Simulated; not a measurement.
Polarisability of the polonium ion Po+, [Hg] 6p3, at imaginary frequency. Calculated with a radial shooting solver on a logarithmic mesh with Libxc functionals: scalar-relativistic Kohn-Sham, LB94 model potential, spin-unpolarised, spherical densities, finite nucleus; Fermi nuclear charge, rms radius 5.5628 fm. Response by self-consistent Sternheimer equations with the Hartree and adiabatic LDA kernel, the relativistic mass of each level held fixed and spin-orbit coupling left out.

w (hartree),alpha1(iw) (bohr^3)
0.00266,23.77
0.0143,23.74
0.0360,23.61
0.0697,23.20
0.118,22.24
0.186,20.38
0.280,17.47
0.413,13.77
0.605,9.929
0.892,6.628
1.35,4.148
2.12,2.400
3.59,1.192
6.94,0.4454
17.5,0.1051

Static values: alpha1 = 23.77 bohr^3 (3.522 angstrom^3; uncoupled 38.03).

Run time: the calculation behind this took 1.7 s of wall time on one thread (processor not recorded).
